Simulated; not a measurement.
Reactions of C2H8BNSi (`BN([SiH3])C=C`).

Computed with an electronic-structure code on PBE0-D4/def2-TZVP structures; ΔE is electronic, products minus reactants. CCSD(T)/CBS is the MP2 limit (def2-TZVPP, def2-QZVPP) plus CCSD(T) − MP2 in def2-TZVPP, frozen cores. This one scheme is used for every species. DFT in def2-TZVPP. B3LYP here is the variant with VWN-RPA as its local correlation; programs differ in this. def2 core potentials past Kr. For Ga, Ge, Sn outer-core shells are correlated without core-valence functions, which leaves a few kJ/mol of doubt a bond. Scalar relativity is left out up to krypton. Each species was taken in one conformer, which may not be the lowest.

| reaction | MP2/CBS(def2) (eV) | B3LYP-D4 (eV) | CCSD(T)/CBS(def2) (eV) |
| --- | --- | --- | --- |
| `BN([SiH3])C=C` + `CC(C)CC(C)(C)C` → `BCC(C)C` + `C=CN([SiH3])C(C)(C)C` | 1.68 | 1.60 | 1.66 |
| `BN([SiH3])C=C` + `CN[SiH2]F` → `CN([SiH3])[SiH2]F` + `BNC=C` | -0.18 | -0.22 | -0.19 |
| `BN([SiH3])C=C` + `C[SiH](O)[SiH3]` → `B[SiH](O)[SiH3]` + `C=CN(C)[SiH3]` | 2.42 | 2.27 | 2.34 |
| `BN([SiH3])C=C` + `[NH2][SnH3]` → `[SiH3][NH][SnH3]` + `BNC=C` | -0.26 | -0.30 | -0.27 |
| `BN([SiH3])C=C` + `O=[C](O)[GeH3]` → `BO[C](=O)[GeH3]` + `C=CN[SiH3]` | 0.33 | 0.26 | 0.31 |
| `BN([SiH3])C=C` + `CN[SiH2]N` → `BN[SiH2]NC` + `C=CN[SiH3]` | -0.03 | -0.11 | -0.04 |
| `BN([SiH3])C=C` + `O[Si]F` → `F[Si]O[SiH3]` + `BNC=C` | -0.65 | -0.74 | -0.67 |
| `BN([SiH3])C=C` + `[SiH3]N[SiH2]Cl` → `C=CN([SiH3])[SiH2]Cl` + `BN[SiH3]` | 0.13 | 0.13 | 0.15 |
| `BN([SiH3])C=C` + `N[SiH](O)O` → `C=C[Si](N)(O)O` + `BN[SiH3]` | -0.49 | -0.49 | -0.51 |
| `BN([SiH3])C=C` + `[SiH3][GaH][SH]` → `[SiH3][S][GaH][SiH3]` + `BNC=C` | -0.31 | -0.31 | -0.29 |

Largest T1 diagnostic: 0.015, for `BO[C](=O)[GeH3]`.

Wall-clock times of runs on species here (4 to 26 atoms): PBE0-D4/def2-TZVPP single point (26 runs), 0.9 to 6.5 s each on 2 to 6 threads, plus one NVIDIA H100 GPU for 5 of the runs; PBE0-D4/def2-TZVP vibrational analysis (20 runs), 25 s to 4.3 min each on 2 to 4 threads, plus one NVIDIA H100 GPU for 2 of the runs. They ran on various AMD EPYC, Arm Neoverse and Intel Xeon processors (where recorded). Some hosts and some GPUs were shared, and the program was a development build.
